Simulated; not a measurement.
All-electron atom: Ac4+ in [Xe] 4f14 5d10 6s1 6p5 7p1 (not the ground configuration). All-electron calculation, Dirac Kohn-Sham, PBE, spin-unpolarised, spherical densities, point nucleus; open shells fill j = l - 1/2 first. Program: a radial shooting solver on a logarithmic mesh with Libxc functionals.

Spin-orbit splittings of the eigenvalues, e(l+1/2) - e(l-1/2), with zeta = 2 splitting/(2l+1) and mean radii in bohr:

[
 {"shell": "2p", "occ.": "6", "splitting (eV)": "3251", "zeta (eV)": "2168", "<r> j=l-1/2": "0.04832", "<r> j=l+1/2": "0.05815"},
 {"shell": "3p", "occ.": "6", "splitting (eV)": "742.5", "zeta (eV)": "495.0", "<r> j=l-1/2": "0.1455", "<r> j=l+1/2": "0.1632"},
 {"shell": "3d", "occ.": "10", "splitting (eV)": "153.1", "zeta (eV)": "61.23", "<r> j=l-1/2": "0.1410", "<r> j=l+1/2": "0.1463"},
 {"shell": "4p", "occ.": "6", "splitting (eV)": "190.2", "zeta (eV)": "126.8", "<r> j=l-1/2": "0.3365", "<r> j=l+1/2": "0.3723"},
 {"shell": "4d", "occ.": "10", "splitting (eV)": "35.25", "zeta (eV)": "14.10", "<r> j=l-1/2": "0.3709", "<r> j=l+1/2": "0.3819"},
 {"shell": "4f", "occ.": "14", "splitting (eV)": "8.880", "zeta (eV)": "2.537", "<r> j=l-1/2": "0.3760", "<r> j=l+1/2": "0.3815"},
 {"shell": "5p", "occ.": "6", "splitting (eV)": "42.78", "zeta (eV)": "28.52", "<r> j=l-1/2": "0.7471", "<r> j=l+1/2": "0.8263"},
 {"shell": "5d", "occ.": "10", "splitting (eV)": "6.252", "zeta (eV)": "2.501", "<r> j=l-1/2": "0.9389", "<r> j=l+1/2": "0.9672"},
 {"shell": "6p", "occ.": "5", "splitting (eV)": "8.012", "zeta (eV)": "5.341", "<r> j=l-1/2": "1.706", "<r> j=l+1/2": "1.883"},
 {"shell": "6d", "occ.": "0", "splitting (eV)": "0.9317", "zeta (eV)": "0.3727", "<r> j=l-1/2": "2.406", "<r> j=l+1/2": "2.468"},
 {"shell": "7p", "occ.": "1", "splitting (eV)": "2.060", "zeta (eV)": "1.373", "<r> j=l-1/2": "3.540", "<r> j=l+1/2": "3.817"}
]

Cost: the run behind this took 0.2 s of wall time on one thread (processor not recorded).
